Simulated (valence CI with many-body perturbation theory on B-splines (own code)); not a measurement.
## Mt LXXVII: calculated level list

Calculated by valence CI with perturbative core correlation (CI+MBPT): five valence electrons over a frozen Dirac-Fock core [Ar] 3d10, a basis of 9 s, 9 p, 8 d, 6 f, 3 g, 1 h functions for each j, with the one-electron correlation potential Σ1 (screened to all orders), the two-electron term Σ2, the three-electron term Σ3, Breit, model QED; selected single and double excitations, second order for the rest (own B-spline code, finite nucleus).

No measured spectrum was set against this ion. As an estimate, large intervals hold to a few tenths of a per cent, small ones and those within an open d or f shell to about a per cent. Among the levels kept, up to 600 cm⁻¹ of a level comes from second order outside the variational space, and about a tenth of that is noise between levels of different J, which matters for small intervals.

Levels 46 to 62 of 62, with energies above the lowest level, (4s^2 4p1/2^2 4p3/2) J=3/2. "Leading %" is the weight of the configuration and term that name the level; weights of strongly mixed levels are sums over their largest components and can fall short. In the jj column 3d3/2^4 stands for four electrons in 3d with j = 3/2.

```
No.  Configuration  Term    J  E (eV)  Leading %   Second component      g                     Leading jj
 46       4s²4p4d²   ²D°  5/2  1528.6         21  18 % 4s²4p4d² ⁴F°  1.029  4s^2 4p1/2 4d3/2 4d5/2 (86 %)
 47       4s²4p4d²   ²H°  9/2  1529.2         44  23 % 4s²4p4d² ²G°  0.991  4s^2 4p1/2 4d3/2 4d5/2 (75 %)
 48       4s²4p4d²   ⁴D°  3/2  1534.1         40  18 % 4s²4p4d² ²D°  1.125  4s^2 4p1/2 4d3/2 4d5/2 (94 %)
 49       4s²4p4d²   ⁴P°  1/2  1536.9         49  28 % 4s²4p4d² ⁴D°  1.773  4s^2 4p1/2 4d3/2 4d5/2 (99 %)
 50       4s²4p²4f   ⁴G°  5/2  1552.0         39  23 % 4s²4p²4f ²D°  0.922  4s^2 4p1/2 4p3/2 4f5/2 (84 %)
 51       4s²4p²4f   ²G°  7/2  1552.1         45  37 % 4s²4p²4f ⁴G°  0.939  4s^2 4p1/2 4p3/2 4f5/2 (84 %)
 52       4s²4p²4f   ²G°  7/2  1553.9         18  16 % 4s²4p²4f ²F°  1.074  4s^2 4p1/2 4p3/2 4f5/2 (52 %)
 53       4s²4p²4f   ⁴F°  3/2  1554.5         69  14 % 4s²4p²4f ²D°  0.570  4s^2 4p1/2 4p3/2 4f5/2 (96 %)
 54       4s²4p²4f   ²F°  5/2  1556.6         35   9 % 4s²4p²4f ⁴F°  1.014  4s^2 4p1/2 4p3/2 4f5/2 (59 %)
 55       4s²4p²4f   ²D°  3/2  1566.9         40  17 % 4s²4p²4f ⁴D°  1.013  4s^2 4p1/2 4p3/2 4f5/2 (71 %)
 56       4s²4p²4f   ²H°  9/2  1569.5         40  18 % 4s²4p²4f ⁴G°  1.011  4s^2 4p1/2 4p3/2 4f5/2 (72 %)
 57       4s²4p²4f   ²F°  5/2  1572.2         22  11 % 4s²4p4d² ⁴F°  1.085  4s^2 4p1/2 4d3/2 4d5/2 (51 %)
 58       4s²4p²4f   ²P°  1/2  1573.4         64  35 % 4s²4p²4f ⁴D°  0.429  4s^2 4p1/2 4p3/2 4f5/2 (99 %)
 59       4s²4p4d²   ²P°  3/2  1573.5         20  13 % 4s²4p4d² ⁴S°  1.251  4s^2 4p1/2 4d3/2 4d5/2 (70 %)
 60       4s4p²4d²    ⁴F  3/2  1573.7         44   23 % 4s4p²4d² ⁶G  0.505      4s 4p1/2^2 4d3/2^2 (99 %)
 61       4s²4p4d²   ²F°  7/2  1582.2         18  15 % 4s²4p²4f ⁴D°  1.126  4s^2 4p1/2 4d3/2 4d5/2 (44 %)
 62       4s4p²4d²    ⁴F  5/2  1583.4         22   10 % 4s4p²4d² ²F  1.041      4s 4p1/2^2 4d3/2^2 (99 %)
```

Where two levels of one J and parity lie close, their mixing, g and order are uncertain.

Cost: the calculation behind this took 6.3 min of wall time on one thread of Intel Xeon Platinum 8375C (Ice Lake). The host was shared with other jobs.
